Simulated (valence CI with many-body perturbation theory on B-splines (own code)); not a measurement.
**Md XXI: electric-dipole lines**

Level of theory: relativistic CI+MBPT: three valence electrons over a frozen Dirac-Fock core [Xe] 4f14 5d10, a basis of 8 s, 8 p, 9 d, 9 f, 6 g, 3 h, 2 i functions for each j, with the one-electron correlation potential Σ1 (screened to all orders), the two-electron term Σ2, the three-electron term Σ3, Breit, model QED; selected single and double excitations, second order for the rest, scaled by the run's own slope (own B-spline code, finite nucleus).

No measured spectrum was set against this ion. As an estimate, terms of the open shell hold to a few per cent of their energy, and close levels can change places; configurations with another count of f electrons can be misplaced by thousands of cm⁻¹. Core correlation moves these levels by up to 11000 cm⁻¹, and in measured spectra 5 to 20 % of such shifts remained as error; rates that hang on mixing are uncertain with them.

Lines 151 to 200 of 223 in falling wavelength, among levels below 47.590 eV, chosen from the strongest by gf and those to the six lowest levels. Wavelengths and rates use the calculated energies, so an error of 4000 cm⁻¹ moves a line at 52.49 nm by 2.1 % and its rate by three times that or more. Electric multipoles are in the length gauge, E1 and E2 with the static RPA response of the core. Weak lines are less certain than strong ones. Lines between different terms over intervals too small for the method are left out, as are lines whose strength nearly cancels. The highest levels of a list are the least certain.

Levels are named by their leading jj configuration (3d3/2^4 stands for four electrons in 3d with j = 3/2), which in mixed levels can hold well under half, so a name can repeat and another be missing. Letters in brackets count levels of one name in rising energy.

| λ vac (nm) | Upper | Lower | A (s⁻¹) | log gf | Branch % |
| --- | --- | --- | --- | --- | --- |
| 52.49 | (5f5/2 5f7/2^2) J=7/2 [a] | (5f5/2 5f7/2 6s) J=9/2 [a] | 1.02e+06 | -3.47 | 9.6 |
| 52.31 | (5f5/2 5f7/2^2) J=11/2 [b] | (5f5/2 5f7/2 6s) J=13/2 | 5.82e+05 | -3.54 | 3.8 |
| 52.03 | (5f5/2 5f7/2^2) J=1/2 | (5f5/2^2 6s) J=1/2 | 2.16e+07 | -2.76 | 68.3 |
| 52.02 | (5f5/2 5f7/2^2) J=9/2 [c] | (5f5/2 5f7/2 6s) J=7/2 [b] | 7.55e+05 | -3.51 | 3.3 |
| 51.97 | (5f5/2 5f7/2^2) J=5/2 [b] | (5f5/2 5f7/2 6s) J=5/2 [b] | 7.82e+05 | -3.72 | 1.8 |
| 51.89 | (5f5/2 5f7/2^2) J=5/2 [b] | (5f5/2 5f7/2 6s) J=3/2 [a] | 3.18e+06 | -3.11 | 7.2 |
| 51.86 | (5f5/2 5f7/2^2) J=9/2 [b] | (5f5/2 5f7/2 6s) J=11/2 [a] | 9.16e+05 | -3.43 | 14.3 |
| 51.45 | (5f5/2 5f7/2^2) J=7/2 [b] | (5f5/2 5f7/2 6s) J=7/2 [b] | 7.59e+05 | -3.62 | 6.4 |
| 51.24 | (5f5/2 5f7/2^2) J=13/2 [b] | (5f5/2 5f7/2 6s) J=13/2 | 2.15e+06 | -2.93 | 8.9 |
| 51.21 | (5f5/2 5f7/2^2) J=9/2 [c] | (5f5/2 5f7/2 6s) J=9/2 [b] | 5.95e+06 | -2.63 | 25.7 |
| 51.17 | (5f5/2^2 5f7/2) J=3/2 [b] | (5f5/2^2 6s) J=5/2 | 1.19e+07 | -2.73 | 55.8 |
| 51.16 | (5f5/2 5f7/2^2) J=7/2 [b] | (5f5/2 5f7/2 6s) J=5/2 [a] | 9.14e+05 | -3.54 | 7.7 |
| 51.16 | (5f5/2 5f7/2 6s) J=3/2 [b] | (5f5/2 6s^2) J=5/2 | 5.97e+06 | -3.03 | 98.5 |
| 51.13 | (5f5/2^2 5f7/2) J=5/2 [a] | (5f5/2^2 6s) J=7/2 | 1.42e+05 | -4.48 | 1.3 |
| 51.04 | (5f5/2 5f7/2^2) J=11/2 [b] | (5f5/2 5f7/2 6s) J=9/2 [b] | 5.76e+06 | -2.57 | 37.9 |
| 50.70 | (5f5/2^2 5f7/2) J=7/2 [a] | (5f5/2^2 6s) J=7/2 | 6.25e+04 | -4.71 | 0.7 |
| 50.66 | (5f5/2^2 5f7/2) J=7/2 [b] | (5f5/2^2 6s) J=9/2 | 5.03e+05 | -3.81 | 16.7 |
| 50.66 | (5f5/2 5f7/2^2) J=7/2 [b] | (5f5/2 5f7/2 6s) J=9/2 [b] | 3.67e+06 | -2.95 | 31.0 |
| 50.31 | (5f5/2 5f7/2^2) J=5/2 [a] | (5f5/2 5f7/2 6s) J=7/2 [a] | 9.02e+05 | -3.69 | 5.6 |
| 50.02 | (5f5/2 5f7/2^2) J=3/2 [b] | (5f5/2 5f7/2 6s) J=5/2 [a] | 5.78e+06 | -3.06 | 10.9 |
| 49.80 | (5f5/2^2 5f7/2) J=3/2 [b] | (5f5/2^2 6s) J=3/2 | 1.49e+06 | -3.65 | 7.0 |
| 49.78 | (5f5/2^2 5f7/2) J=1/2 | (5f5/2^2 6s) J=3/2 | 1.25e+06 | -4.03 | 26.6 |
| 49.62 | (5f5/2^2 5f7/2) J=5/2 [b] | (5f5/2^2 6s) J=3/2 | 4.50e+04 | -5.00 | 0.2 |
| 49.01 | (5f5/2 5f7/2^2) J=11/2 [b] | (5f5/2 5f7/2 6s) J=9/2 [a] | 2.98e+06 | -2.89 | 19.6 |
| 48.95 | (5f5/2^2 5f7/2) J=11/2 [b] | (5f5/2^2 6s) J=9/2 | 1.33e+04 | -5.24 | 0.0 |
| 48.94 | (5f5/2^2 5f7/2) J=7/2 [b] | (5f5/2^2 6s) J=7/2 | 4.92e+04 | -4.85 | 1.6 |
| 48.72 | (5f5/2 5f7/2^2) J=5/2 [b] | (5f5/2 5f7/2 6s) J=5/2 [a] | 3.16e+06 | -3.17 | 7.1 |
| 48.66 | (5f5/2 5f7/2^2) J=7/2 [b] | (5f5/2 5f7/2 6s) J=9/2 [a] | 2.08e+06 | -3.23 | 17.6 |
| 48.33 | (5f5/2 5f7/2^2) J=9/2 [a] | (5f5/2^2 6s) J=9/2 | 1.67e+06 | -3.23 | 13.8 |
| 48.29 | (5f5/2 5f7/2^2) J=9/2 [c] | (5f5/2 5f7/2 6s) J=11/2 [a] | 7.21e+05 | -3.60 | 3.1 |
| 48.25 | (5f7/2^3) J=9/2 | (5f5/2 5f7/2 6s) J=7/2 [b] | 6.90e+05 | -3.62 | 3.2 |
| 48.14 | (5f5/2 5f7/2^2) J=11/2 [b] | (5f5/2 5f7/2 6s) J=11/2 [a] | 3.22e+06 | -2.87 | 21.1 |
| 48.10 | (5f7/2^2 6s) J=7/2 | (5f5/2 6s^2) J=5/2 | 9.78e+05 | -3.57 | 62.5 |
| 47.03 | (5f5/2^2 5f7/2) J=5/2 [b] | (5f5/2^2 6s) J=7/2 | 8.74e+04 | -4.76 | 0.5 |
| 46.77 | (5f5/2 5f7/2^2) J=9/2 [a] | (5f5/2^2 6s) J=7/2 | 1.53e+06 | -3.30 | 12.7 |
| 46.57 | (5f5/2 5f7/2^2) J=9/2 [b] | (5f5/2^2 6s) J=9/2 | 7.47e+05 | -3.61 | 11.7 |
| 46.49 | (5f5/2 5f7/2^2) J=3/2 [a] | (5f5/2^2 6s) J=3/2 | 5.20e+05 | -4.17 | 2.4 |
| 46.41 | (5f5/2 5f7/2^2) J=5/2 [a] | (5f5/2^2 6s) J=5/2 | 2.37e+06 | -3.34 | 14.8 |
| 46.26 | (5f5/2 5f7/2^2) J=7/2 [a] | (5f5/2^2 6s) J=9/2 | 4.13e+06 | -2.97 | 39.1 |
| 46.15 | (5f7/2^2 6s) J=5/2 | (5f5/2 6s^2) J=5/2 | 5.15e+06 | -3.01 | 73.5 |
| 45.96 | (5f5/2 6s 6p1/2) J=5/2 [a] | (5f7/2 6s^2) J=7/2 | 5.36e+06 | -2.99 | 1.4 |
| 45.70 | (5f5/2 5f7/2^2) J=11/2 [a] | (5f5/2^2 6s) J=9/2 | 5.42e+04 | -4.69 | 0.8 |
| 45.28 | (5f5/2 5f7/2^2) J=5/2 [a] | (5f5/2^2 6s) J=3/2 | 4.40e+05 | -4.09 | 2.7 |
| 45.11 | (5f5/2 5f7/2^2) J=9/2 [b] | (5f5/2^2 6s) J=7/2 | 1.04e+05 | -4.50 | 1.6 |
| 44.83 | (5f5/2 5f7/2^2) J=7/2 [a] | (5f5/2^2 6s) J=7/2 | 1.54e+06 | -3.43 | 14.6 |
| 44.33 | (5f5/2 5f7/2^2) J=1/2 | (5f5/2^2 6s) J=3/2 | 6.69e+04 | -5.40 | 0.2 |
| 44.25 | (5f5/2 5f7/2^2) J=3/2 [b] | (5f5/2^2 6s) J=5/2 | 2.88e+07 | -2.47 | 54.3 |
| 44.09 | (5f7/2^2 6s) J=3/2 | (5f5/2 6s^2) J=5/2 | 2.09e+07 | -2.61 | 100.0 |
| 43.67 | (5f5/2 5f7/2^2) J=9/2 [c] | (5f5/2^2 6s) J=9/2 | 5.56e+06 | -2.80 | 24.0 |
| 43.54 | (5f5/2 5f7/2^2) J=11/2 [b] | (5f5/2^2 6s) J=9/2 | 1.33e+04 | -5.34 | 0.1 |

Q: How does gf follow from A for the line at 50.02 nm?

A: gf = 1.4992 × (2J+1)_upper × A / σ², with σ = 199900 cm⁻¹ and 2J+1 = 4: gf = 0.000867.

The calculation behind this needed 3 min of wall time on one thread of Intel Xeon at 2.3 GHz. The host was shared with other jobs.
